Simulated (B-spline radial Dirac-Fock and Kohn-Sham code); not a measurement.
## Elastic scattering of 4.14 keV electrons by neutral uranium

Method: relativistic (Dirac) partial waves in the static field of the Dirac-Fock atom with Furness-McCarthy exchange, without polarisation or absorption potentials. Computed with a radial B-spline solver.

```
θ (°)  dσ/dΩ (a₀²/sr)  Sherman function
    0             658             0.000
  0.5             623             0.000
    1             533             0.000
    2             317             0.000
    4            95.1             0.000
    8            15.6             0.001
   12            4.72             0.001
   16            2.05            -0.003
   24           0.666            -0.015
   32           0.300            -0.001
   45           0.120             0.070
   60          0.0530            -0.017
   75          0.0365            -0.192
   90          0.0368            -0.007
  105          0.0279             0.254
  120          0.0106             0.395
  135          0.0178            -0.335
  150          0.0730            -0.178
  165           0.149            -0.070
  180           0.185             0.000
```

The total elastic cross section is 7.55 a₀², the first transport cross section 0.632 a₀² and the second, weighted with (3/2) sin²θ, 0.733 a₀². The mean deflection is ⟨1 − cos θ⟩ = 0.0838, and 3.2 % of the collisions scatter beyond 90°.

On this grid of angles the cross section has minima near 75°, 120°.
